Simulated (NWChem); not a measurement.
|  | SMILES | formula | geometry optimised at |
|---|---|---|---|
| A | [Cl][Sb]([Cl])[Cl] | SbCl3 | PBE0/def2-SVP |
| B | CC[Se]O | C2H6OSe | PBE0/def2-SVP |
| C | [F][Sb]([Cl])[Cl] | SbCl2F | PBE0/def2-SVP |
| D | NC(N)=S | CH4N2S | PBE0/def2-SVP |

Q: Rank by vertical ionisation energy (ΔSCF), lowest first, as NWChem gives it at PBE0/def2-SVP; def2 core potentials past Kr. Flexible species stand in one conformer each, which need not be the lowest.

A: D (8.16 eV), B (8.58 eV), A (10.50 eV), C (10.88 eV)
